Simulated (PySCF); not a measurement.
## What settings do to a single point of [Pm4S4]4+

The sound run of [Pm4S4]4+ (singlet in the valence; each metal's 4f electrons, 4 of them, lie in its core potential, out of spins and levels) uses PySCF 2.14.0, RKS B3LYP, Pm lcecp-1-SVP with ECP50, S def2-SVP; non-relativistic Hamiltonian with scalar-relativistic core potentials where named; density fitting; no spin-orbit coupling, grid (50, 194), threshold 1e-8 Eh and 55 cycles, at the relaxed geometry:

```xyz
8

Pm    1.4437    1.4437    1.4437
Pm    1.4437   -1.4437   -1.4437
Pm   -1.4437    1.4437   -1.4437
Pm   -1.4437   -1.4437    1.4437
S     1.2885    1.2885   -1.2885
S     1.2885   -1.2885    1.2885
S    -1.2885    1.2885    1.2885
S    -1.2885   -1.2885   -1.2885
```

There Pm1 has a Mulliken charge of 1.51 e and the dipole about the centre of mass is 0.00 D. Each run below changes one thing and starts from free metal ions and neutral atoms unless it says otherwise; with 55 cycles, smearing, a level shift and second-order steps follow where DIIS fails, and their cycles count. Energy shifts count from the sound run. On f atoms grids over 110 angular points are at least (60, 302).

```tsv
change	outcome	cycles	energy shift (eV)	largest force component (eV/Å)	charge on Pm1 (e)	dipole about the centre of mass (D)
start from a density of up to 30 smeared cycles (not counted)	converged	7	0.0000	0.00	1.51	0.00
threshold 0.001	converged	6	0.0001	0.00	1.51	0.00
all coordinates × 1.05	converged	9	0.70	0.94	1.51	0.00
```

(1) How does the run with this change end: charge changed by +5, spin kept, limit 60 cycles?

Forces carry noise of the integration grid, about 0.01 to 0.03 eV/Å.

An lcecp potential fixes the number of 4f electrons, so in runs with it no electron can move into or out of that shell.

## Answers

(1) outcome refused.

Timing: 5 of the runs behind this (PySCF; inputs of 8 atoms) took 22 s to 2.6 min of wall time each (median 23 s), on 4 threads of Arm Neoverse V2. The hosts were shared with other jobs.
